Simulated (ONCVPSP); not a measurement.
# Before and after: ONCV potential for Md

Md, optimised norm-conserving Vanderbilt (ONCV), made with ONCVPSP 4.0.1 (LDA (Perdew-Zunger), scalar-relativistic). Core [Xe] 4f14 5d10, reference 5f13 6s2 6p6 7s2. Waves: 6s+7s: rc 2.20 bohr, ncon 4, nbas 7, qcut 4.3 1/bohr, 2 projectors; 6p: rc 2.05 bohr, ncon 4, nbas 7, qcut 8.5 1/bohr, 2 projectors, debl 3.3 Ha; d scattering state at 0.04 Ha: rc 2.30 bohr, ncon 3, nbas 6, qcut 3.8 1/bohr, 2 projectors, debl 1.1 Ha; 5f: rc 1.25 bohr, ncon 4, nbas 8, qcut 11.2 1/bohr, 2 projectors, debl 3.7 Ha. Local part: polynomial inside 1.15 bohr (lpopt 5, dvloc0 1 Ha). Core correction: Teter function, fcfact 4.25, rcfact 1.05.

In the d channel the program set the typed energies aside and used 0.050, 1.150 Ha.

All-electron outer shells of the reference configuration (LDA (Perdew-Zunger), scalar-relativistic, ld1.x):

| shell | level (eV) | outermost node (bohr) | outermost maximum (bohr) |
| --- | --- | --- | --- |
| 6s | -62.31 | 0.65 | 1.12 |
| 6p | -25.50 | 0.75 | 1.38 |
| 5f | -5.55 | 0.36 | 0.81 |
| 7s | -4.31 | 1.47 | 3.11 |

Change: core correction Teter function, fcfact 4.25, rcfact 2.

Cutoffs: the cutoffs (Ha) at which the residual kinetic energy of the hardest occupied pseudo-wave falls to 1 and 0.1 mHa per electron; they do not see the model core or the augmentation charge, which bear on the density cutoff. Errors are all-electron minus pseudo energies relative to the spin-unpolarised reference configuration.

What does the change do?

The potential gets neither clearly harder nor softer (61 Ha and 154 Ha → 61 Ha and 154 Ha); both files keep a bound ghost (s); of the 4 tests that both files solve, the error grows in 4 and shrinks in 0 by more than 15 % and 0.3 meV (median size 8.8 → 21.0 meV). A model core, the more so a compact one, raises the density cutoff, which this test does not measure.

| quantity | base | changed |
| --- | --- | --- |
| cutoff, loose | 61 Ha | 61 Ha |
| cutoff, tight | 154 Ha | 154 Ha |
| bound ghosts | s | s |
| GHOST(+) flags under 300 eV | p at 93.1 eV, d at 142.3 eV | p at 93.1 eV, d at 142.3 eV |
| error for 5f13 6s2 6p6 7s1, meV [ΔE 7.09 eV] | -5.4 | -6.4 |
| error for 5f13 6s2 6p6 7s0, meV [ΔE 20.14 eV] | -15 | -25 |
| error for 5f12 6s2 6p6 7s0, meV [ΔE 48.36 eV] | -7.4 | -68 |
| error for 5f13 6s2 6p6 7s0 7p1, meV [ΔE 11.88 eV] | -10 | -17 |
| s: phases at 2.23 bohr within 0.05 rad from the reference energy up to (Ha; the scan ends near 5) | n/a | n/a |
| p: phases at 2.09 bohr within 0.05 rad from the reference energy up to (Ha; the scan ends near 5) | 3.4 | 3.4 |
| d: phases at 2.34 bohr within 0.05 rad from the reference energy up to (Ha; the scan ends near 5) | 2.9 | 2.9 |
| f: phases at 1.27 bohr within 0.05 rad from the reference energy up to (Ha; the scan ends near 5) | to the end of the scan | to the end of the scan |
| rms error of d²Exc/dni dnj with the model core, mHa | 2.87 | 4.21 |

 A true bound ghost makes a file unfit for plane-wave use even where its test errors are small: the radial tests pick states by their node count and pass the ghost by.

Run times: of two timed runs behind this, the shorter needed 6.4 s of wall time and the longer 6.5 s, on one thread (processor not recorded).
